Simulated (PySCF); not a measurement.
This PySCF input asks for the NMR shieldings of SMILES CC[SiH2]C/C=C(/F)[SiH3], C$_{5}$H$_{13}$FSi$_{2}$; the geometry comes from GFN2-xTB.

```python
import basis_set_exchange as bse
import numpy as np
from pyscf import gto, dft
from pyscf.prop import nmr

atoms = """
C    -2.756865    0.430945   -1.405517
C    -1.354905    0.353801   -0.811172
Si   -1.350000    0.237909    1.085257
C     0.463384    0.070017    1.684875
C     1.085889   -1.156277    1.138950
C     2.021560   -1.165828    0.196553
F     2.451729   -2.394615   -0.237670
Si    2.892920    0.279680   -0.656343
H    -2.717136    0.490778   -2.491891
H    -3.282332    1.308204   -1.035615
H    -3.336761   -0.448025   -1.134971
H    -0.787798    1.231068   -1.129030
H    -0.837863   -0.511826   -1.230572
H    -1.925420    1.445986    1.691671
H    -2.118373   -0.932397    1.531108
H     1.037355    0.947413    1.388194
H     0.461376    0.023234    2.773720
H     0.711252   -2.097154    1.524818
H     1.911670    1.089214   -1.385802
H     3.550365    1.108646    0.358771
H     3.871033   -0.293831   -1.575955
"""
names = dict.fromkeys(["C", "Si", "F", "H"], "pcSseg-1")
basis = {el: gto.basis.parse(bse.get_basis(n, elements=[el], fmt="nwchem")) for el, n in names.items()}
mol = gto.M(atom=atoms, basis=basis, charge=0, verbose=0)
mf = dft.RKS(mol, xc="PBE0")
mf.grids.level = 2
mf.grids.alignment = dft.numint.BLKSIZE   # the property module wants whole blocks of grid points
mf.conv_tol = 1e-9
mf.kernel()

calc = nmr.RKS(mf)   # GIAO
C = mf.mo_coeff
Co = C[:, mf.mo_occ > 0]
resp = mf.gen_response(singlet=True, hermi=2)
def vind(x):   # induced exchange potential for any number of trial vectors
    d = np.einsum("pi,xij,qj->xpq", C, 2 * x.reshape(-1, C.shape[1], Co.shape[1]), Co, optimize=True)
    return np.einsum("xpq,pi,qj->xij", resp(d - d.transpose(0, 2, 1)), C, Co, optimize=True).ravel()
mo1, _ = nmr.rhf.solve_mo1(calc, with_cphf=vind)
sigma = calc.kernel(mo1)
for i, s in enumerate(sigma):   # ppm
    w = np.linalg.eigvalsh((s + s.T) / 2)
    print("%2d %-2s iso %8.1f  s11 %8.1f  s22 %8.1f  s33 %8.1f" % (i, mol.atom_pure_symbol(i), w.mean(), *w))
```

**Question.** What are the results?

**Answer.** 
```
 0 C  iso    176.1  s11    168.5  s22    171.0  s33    189.0
 1 C  iso    181.9  s11    171.7  s22    180.6  s33    193.3
 2 Si iso    385.2  s11    344.6  s22    375.7  s33    435.2
 3 C  iso    171.6  s11    158.8  s22    175.8  s33    180.1
 4 C  iso     54.5  s11    -61.4  s22     75.8  s33    149.0
 5 C  iso     21.0  s11    -68.5  s22     64.2  s33     67.3
 6 F  iso    270.8  s11    187.7  s22    289.8  s33    334.8
 7 Si iso    433.8  s11    411.3  s22    426.9  s33    463.3
 8 H  iso     30.2  s11     24.8  s22     27.9  s33     38.0
 9 H  iso     30.7  s11     25.9  s22     28.9  s33     37.3
10 H  iso     30.8  s11     26.0  s22     29.1  s33     37.3
11 H  iso     31.0  s11     25.3  s22     30.8  s33     37.0
12 H  iso     30.6  s11     24.8  s22     30.5  s33     36.5
13 H  iso     27.5  s11     24.2  s22     25.8  s33     32.6
14 H  iso     27.7  s11     24.3  s22     26.3  s33     32.5
15 H  iso     30.4  s11     26.8  s22     29.8  s33     34.5
16 H  iso     30.0  s11     25.1  s22     27.6  s33     37.3
17 H  iso     25.3  s11     22.8  s22     25.2  s33     28.0
18 H  iso     27.4  s11     23.2  s22     27.9  s33     31.2
19 H  iso     27.4  s11     24.2  s22     25.8  s33     32.1
20 H  iso     27.6  s11     24.3  s22     25.8  s33     32.6
```

These numbers come from an equivalent density-fitted implementation of the same equations, which agrees with the script to about 0.01 ppm for H and up to a few tenths of a ppm for heavy atoms, so last digits may differ.

**Question.** Turn these shieldings into chemical shifts. Shifts are taken against calculated references (same method and geometry level): ¹³C (σref 186.93), ²⁹Si (σref 349.16), ¹H (σref 31.72) against TMS; ¹⁹F (σref 170.95) against CFCl3.

**Answer.** Averaging equivalent atoms: C 5: 165.9; C 4: 132.5; C 3: 15.4; C 0: 10.8; C 1: 5.0; Si 2: -36.0; Si 7: -84.7; F 6: -99.8; H 17: 6.39; H 18/19/20: 4.26; H 13/14: 4.11; H 15/16: 1.53; H 8/9/10: 1.14; H 11/12: 0.89 ppm. Unscaled 19F shifts against computed CFCl3 carry errors that often reach 10 to 50 ppm.

Size and cost of the density-fitted run: 215 basis functions, 81 s wall time on 1 thread of an Arm Neoverse N1, shared host; peak memory 0.88 GiB.
